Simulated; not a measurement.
Consider the formal exchange of groups at the Si–Ge bond: `[GeH3][SiH]1BO1` + `OCF` → `OC[SiH]1BO1` + `[F][GeH3]`.

Isolated molecules relaxed with PBE0-D4/def2-TZVP; ΔE leaves out vibrations. CBS: MP2 limit from def2 TZ/QZ plus the TZ coupled-cluster correction, frozen cores. For Ge outer-core shells are correlated without core-valence functions, which leaves a few kJ/mol of doubt a bond. Scalar relativity is left out up to krypton. One conformer a species, not always the lowest.

```
          species  SCS-MP2/def2-QZVPP energy (Eh)
`[GeH3][SiH]1BO1`                     -2467.84242
            `OCF`                      -214.72738
    `OC[SiH]1BO1`                      -505.16505
      `[F][GeH3]`                     -2177.43192
```

Question: Work out ΔE.

Answer: ΔE = (-505.16505) + (-2177.43192) − (-2467.84242) − (-214.72738) = -0.02717 Eh = -71.3 kJ/mol. CCSD(T)/CBS gives -59.4 kJ/mol.

Largest T1 diagnostic among the species: 0.015.

Wall-clock times of runs on species here (5 to 10 atoms): MP2/def2-QZVPP single point (4 runs), 4.3 to 19 s each; PBE0-D4/def2-TZVP vibrational analysis (3 runs), 24 to 37 s each. They ran on 2 to 4 threads of AMD EPYC 9R45 or Arm Neoverse V1 (where recorded). Some hosts were shared, and the program was a development build.
